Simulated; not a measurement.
Input:

Input:
```yaml
crystal:
  periodic: [false, false, false]
  atoms:
    - {symbol: Hg, position_ang: [-0.00000000, -0.00000000, -1.03539580]}
    - {symbol: I, position_ang: [0.00000000, 0.00000000, 1.56286159]}
basis:
  gaussian:
    orbitals: def2-TZVP
hamiltonian:
  xc: {name: HF}
total_charge: 1
relax: {f_tol: 0.003, max_steps: 100}
```

### Question
Predict the final energy.

### Answer
-448.92348 Eh (HF/def2-TZVP). The basis has 93 functions.
